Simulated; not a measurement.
`C[Si](F)(Cl)C#N` + H₂ → `N#C[SiH](F)Cl` + CH₄  (hydrogenolysis of the Si–C bond)

Computed with an electronic-structure code on PBE0-D4/def2-TZVP structures; ΔE is electronic, products minus reactants. CCSD(T)/CBS adds triple-zeta CCSD(T) − MP2 to the extrapolated MP2 energy (def2 sets, frozen cores). This one scheme is used for every species. Functionals use def2-TZVPP.

```json
{"level": "B97M-V", "ΔE (kJ/mol)": "-5.6"}
{"level": "CAM-B3LYP-D4", "ΔE (kJ/mol)": "-8.3"}
{"level": "ωB97M-V", "ΔE (kJ/mol)": "-2.6"}
{"level": "PBE", "ΔE (kJ/mol)": "-7.6"}
{"level": "CCSD/def2-SVP", "ΔE (kJ/mol)": "-20.8"}
{"level": "CCSD(T)/def2-SVP", "ΔE (kJ/mol)": "-18.2"}
{"level": "MP2/def2-QZVPP", "ΔE (kJ/mol)": "-0.9"}
{"level": "CCSD/CBS(def2)", "ΔE (kJ/mol)": "-8.7"}
```

(1) What does CCSD(T)/CBS give? (Estimate.)

Largest T1 diagnostic among the species: 0.012.

Results:

(1) Computed: -4.7 kJ/mol. The listed levels differ from it by -0.9, -3.6, 2.1, -2.9, -16.1, -13.5, 3.8, -4.0 kJ/mol.

At CCSD(T), def2-SVP lies −13.5 kJ/mol from the extrapolated value and def2-TZVPP −2.1 kJ/mol. In def2-TZVPP, CCSD(T) changes the Hartree–Fock value by +20.7 kJ/mol (the triples alone add +3.9 kJ/mol) and MP2 changes it by +25.4 kJ/mol.

CCSD(T)/CBS has its own doubt, a few kJ/mol and more with outer-core shells, so smaller differences from it don't rank the levels.

Wall times of runs on species here (2 to 9 atoms): CCSD(T)/def2-SVP single point (4 runs), 0.1 to 9 s each on 2 threads; PBE0-D4/def2-TZVP vibrational analysis (4 runs), 0.15 s to 1.8 min each on 2 threads, plus one NVIDIA H100 GPU for one of the runs. The processor was AMD EPYC 7R13 (where recorded). Some hosts and some GPUs were shared with other jobs. The program was a development build.
